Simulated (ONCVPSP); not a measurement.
# Plane-wave convergence, ONCV potential for californium (Cf)

* Element: Cf
* Generator: ONCVPSP 4.0.1
* Type: optimised norm-conserving Vanderbilt (ONCV)
* Functional: PBEsol
* Relativity: fully relativistic
* Frozen core: [Xe] 4f14 5d10
* Valence charge: 20
* Reference configuration: 5f10 6s2 6p6 7s2
* Partial waves: 6s+7s: rc 2.20 bohr, ncon 4, nbas 8, qcut 6.4 1/bohr, 2 projectors; 6p: rc 1.65 bohr, ncon 4, nbas 7, qcut 5.4 1/bohr, 3 projectors, debl 1.6 Ha; d scattering state at 0.23 Ha: rc 1.90 bohr, ncon 4, nbas 9, qcut 5.9 1/bohr, 2 projectors, debl 0.5 Ha; 5f: rc 1.15 bohr, ncon 5, nbas 8, qcut 9.2 1/bohr, 1 projector
* Local potential: polynomial inside 0.95 bohr (lpopt 1, dvloc0 0 Ha)
* Core correction: Teter function, fcfact 4.75, rcfact 1.45

Open shells are filled in proportion to 2j + 1.

In the d channel the program set the typed energies aside and used 0.050, 0.550 Ha (j = l + 1/2; the other j can differ).

**Question.** For each optimised wave give the share of its norm inside rc, the residual kinetic energy above qcut (Ha) and the cutoffs (Ha) for errors of 10, 1, 0.1 and 0.01 mHa per electron.

**Answer.**

```
               wave  norm inside rc  residual KE  10 mHa  1 mHa  0.1 mHa  0.01 mHa
                 6s           0.968      1.5e-07     9.7   12.9     15.4      17.4
                 7s           0.071      2.4e-07     7.2   11.7     14.9      17.3
           6p j=3/2           0.482      2.0e-03    11.4   19.4     47.7      56.5
p projector 2 j=3/2           0.144      1.7e-03    11.0   16.3     58.4      76.2
p projector 3 j=3/2           0.082      3.5e-03    12.1   26.4     51.0      78.7
           6p j=1/2           0.691      4.2e-03    12.1   40.1     53.7      73.0
p projector 2 j=1/2           0.130      3.4e-03    11.3   18.3     46.5      57.8
p projector 3 j=1/2           0.083      6.2e-03    13.2   21.8     48.0      82.1
d projector 1 j=5/2           0.222      1.8e-06     4.1    5.9     12.5      15.6
d projector 2 j=5/2           0.140      7.8e-05     4.2    5.8     12.5      92.7
d projector 1 j=3/2           0.260      6.8e-06     4.6    7.0     13.6      17.0
d projector 2 j=3/2           0.146      3.1e-05     4.6    6.6     12.8      67.9
           5f j=7/2           0.547      8.6e-02   123.2  179.3    202.1     220.2
           5f j=5/2           0.578      1.0e-01   136.5  181.8    203.6     222.4
```

The occupied waves need 182 Ha and 204 Ha for 1 and 0.1 mHa. Note: ghosts flagged at negative energy: s at -243.1 eV; GHOST(+) flagged for d5/2 at 50.3 eV, p3/2 at 59.9 eV, d3/2 at 67.7 eV, p1/2 at 193.1 eV. A true bound ghost makes a file unfit for plane-wave use. 1 of 4 tests not solved or not reliable.

Run time: the ONCVPSP run behind this took 11 s of wall time on one thread (processor not recorded).
